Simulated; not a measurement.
Values are calculated unless marked as measured or tabulated.
Ionisation of the hassium ion Hs13+, [Rn] 5f9, to [Rn] 5f8 as the strength of local exchange is varied. Code: a radial shooting solver on a logarithmic mesh with Libxc functionals. Model: scalar-relativistic Kohn-Sham, Slater X-alpha exchange (alpha = 2/3 is LDA exchange), no correlation, spin-polarised, spherical densities, finite nucleus; open shells are filled with parallel spins first (spin-orbit coupling, left out, can overturn this in heavy ions); Fermi nuclear charge, rms radius 5.97 fm (estimated from 0.836 A^(1/3) + 0.57 fm).

| alpha | E(Hs13+) (hartree) | exchange (hartree) | IE (eV) | -e of the level emptied (eV) | <r> of it (bohr) |
|---|---|---|---|---|---|
| 0.554 | -42339.8961 | -493.3143 | 280.36 | 266.78 (5f) | 0.7353 |
| 0.667 | -42441.8331 | -595.2937 | 286.61 | 272.99 (5f) | 0.7294 |
| 0.692 | -42464.4171 | -617.9176 | 288.01 | 274.38 (5f) | 0.7281 |
| 0.716 | -42486.1085 | -639.6578 | 289.35 | 275.71 (5f) | 0.7268 |
| 0.762 | -42527.7132 | -681.3845 | 291.94 | 278.28 (5f) | 0.7245 |

NIST Atomic Spectra Database: 285 +/- 3 eV (theoretical). The Delta-SCF value meets it near alpha = 0.64. Open shells are spherical and high-spin; term and fine-structure splittings are not resolved. Spin-orbit splitting is averaged out at the scalar-relativistic level.

Time and hardware: 10 timed runs behind this needed 0.27 to 0.29 s of wall time each (median 0.28 s), on one thread (processor not recorded).
